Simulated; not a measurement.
Cost and result up the ladder for TaCp2(NCO)2 (C12H10N2O2Ta) (27 atoms). Charge 0, multiplicity 2. Geometry: PBE-D4/def2-SVP.

Cartesian coordinates in Å:
```
Ta -0.042 -0.020 0.053
C 1.884 1.344 -0.363
C 2.090 0.690 0.895
C 1.132 1.236 1.816
C 0.349 2.198 1.132
C 0.786 2.262 -0.225
H 2.504 1.213 -1.255
H 2.865 -0.048 1.132
H 0.994 0.923 2.857
H -0.502 2.744 1.554
H 0.380 2.918 -1.005
C 0.542 -0.440 -2.229
C -0.875 -0.227 -2.190
C -1.449 -1.338 -1.484
C -0.403 -2.209 -1.089
C 0.840 -1.657 -1.523
H 1.262 0.184 -2.766
H -1.428 0.597 -2.655
H -2.510 -1.465 -1.242
H -0.522 -3.114 -0.484
H 1.831 -2.102 -1.377
N -0.103 -1.357 1.608
C -0.207 -2.110 2.550
O -0.287 -2.861 3.473
N -1.925 0.576 0.606
C -3.049 0.876 0.945
O -4.155 1.186 1.268
```

The program on 2 threads of AMD EPYC 7R13 on a shared host and a share (18 GiB) of an NVIDIA H100 80GB HBM3. Times are rough, and most runs start from the orbitals of an earlier one. ωB97M-V/def2-TZVP serves as the yardstick here, not as an exact answer. Differences are given only for rows in sets of like size (and for xTB, whose basis is part of the method), since another set adds its own error. Binding counts from free atoms at the same level (Ta quartet, C triplet, H doublet, N quartet, O triplet; other spins of the atoms weren't run), without zero-point energy or a counterpoise term.

In the def2 sets Ta takes a core potential; there is no spin–orbit coupling. Correlated methods freeze 16 core orbitals; core or outer-core shells of Ta are correlated, in sets that lack core-valence functions. The rows differ in basis, and correlated rows in double-zeta sets carry the largest basis error. Single mean-field runs in def2-TZVP are fitted with def2-universal-jkfit. No other spin state of charge 0 was run.

Correlated methods converge slowly with the basis, most of all in double-zeta sets.

```tsv
level	functions	wall time	binding energy per atom (eV)	difference from ωB97M-V/def2-TZVP (eV)
PBE-D4/def2-SVP	306	7 s	5.51	–
MP2/def2-SVP	306	9 s	5.18	–
PBE-D4/def2-TZVP	596	9.1 s	5.45	0.23
CAM-B3LYP-D4/def2-TZVP	596	10 s	5.20	-0.02
PBE0-D4/def2-SVP	306	10 s	5.35	–
PBE0-D4/def2-TZVP (with forces)	596	10 s	5.29	0.08
BHLYP-D4/def2-TZVP (with forces)	596	10 s	4.96	-0.25
r2SCAN-D4/def2-TZVP	596	12 s	5.25	0.04
ωB97M-V/def2-TZVP	596	14 s	5.21	0.00
```
